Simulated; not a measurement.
Neutral francium: order these configurations by energy. Calculated with a radial shooting solver on a logarithmic mesh with Libxc functionals: non-relativistic Kohn-Sham, PBE, spin-polarised, spherical densities, point nucleus. Open shells are filled with parallel spins first. [Rn] 5f1; [Rn] 6d1; [Rn] 7p1; [Rn] 7s1.

Answer. From the lowest, in eV above it: [Rn] 7s1 0.000; [Rn] 7p1 1.170; [Rn] 6d1 1.190; [Rn] 5f1 2.708.

Cost: 4 timed runs behind this took 0.25 to 4 s of wall time each, on one thread (processor not recorded).
